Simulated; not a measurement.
Reactions of C3H6FN (`CC(=N)CF`).

Isolated molecules relaxed with PBE0-D4/def2-TZVP; ΔE leaves out vibrations. CCSD(T)/CBS adds triple-zeta CCSD(T) − MP2 to the extrapolated MP2 energy (def2 sets, frozen cores). This one scheme is used for every species, atoms too. Open shells (•) are unrestricted, without spin–orbit coupling. Spin–orbit coupling would lower the free atoms: a little for C, F. def2 core potentials past Kr. For Sn outer-core shells are correlated without core-valence functions, so the limit isn't a true one: a few kJ/mol of doubt a bond, and 10 to 20 or more in all where bonds break to atoms. One conformer a species, not always the lowest.

```tsv
reaction	HF/CBS(def2) (kJ/mol)	CCSD(T)/CBS(def2) (kJ/mol)
`CC(=N)CF` + `[OH][AlH][OH]` → `[OH][AlH][O]CF` + `CC=N`	17	34
`CC(=N)CF` → `CC(F)C=N`	8	7
`CC(=N)CF` + `CCF` → `FCCCF` + `CC=N`	14	16
`CC(=N)CF` → `[CH2]` (triplet) + `N=CCF`	313	461
`CC(=N)CF` + CH₃NH₂ → `N=C(CN)CF` + CH₄	-6	-14
`CC(=N)CF` + `C[S][Sn][SH]` → `C[S][Sn][S]C` + `N=CCF`	70	61
`CC(=N)CF` → `[CH]F` + `CC=N`	344	390
`CC(=N)CF` → `[CH2]` (triplet) + `CC(=N)F`	254	402
`CC(=N)CF` → 3 C• + F• + 6 H• + N•	3128	4370
`CC(=N)CF` → `C/C=N/CF`	17	25
```

Largest T1 diagnostic: 0.018, for `[CH]F`.

Wall times of runs on species here: PBE0-D4/def2-TZVP vibrational analysis (14 runs), 1.7 s to 3.2 min each. They ran on 2 to 4 threads of various AMD EPYC, Arm Neoverse and Intel Xeon processors (where recorded), plus one NVIDIA H100 GPU for one of the runs. Some shared hosts and GPUs; development build.
